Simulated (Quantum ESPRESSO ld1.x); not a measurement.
Problem. The mean radii <r> (bohr) of the occupied orbitals of an atom or ion are listed with their occupations. All-electron calculation, scalar-relativistic Kohn-Sham, LDA (Slater exchange, VWN5 correlation), spin-polarised, spherical densities, point nucleus. Program: ld1.x of Quantum ESPRESSO 7.5.

| orbital | occ. | <r> |
|---|---|---|
| 1s up | 1 | 0.01299 |
| 1s down | 1 | 0.01299 |
| 2s up | 1 | 0.05413 |
| 2s down | 1 | 0.05413 |
| 2p up | 3 | 0.05078 |
| 2p down | 3 | 0.05078 |
| 3s up | 1 | 0.1330 |
| 3s down | 1 | 0.1330 |
| 3p up | 3 | 0.1352 |
| 3p down | 2 | 0.1353 |

Name the element and its charge. Open shells, if any, are filled with parallel spins first.

Solution. Z = 95, americium, charge +78: Am78+ in [Ne] 3s2 3p5. The 1s radius gives Z: for a bare nucleus <r> = (2 gamma + 1)/(2Z) with gamma = sqrt(1 - (Z/c)^2), 0.01285 bohr for Z = 95, and screening makes it slightly larger (0.01299 here). The occupations add up to 17, and the charge is Z minus that.

Cost: the calculation behind this took 0.72 s of wall time on one thread (processor not recorded).
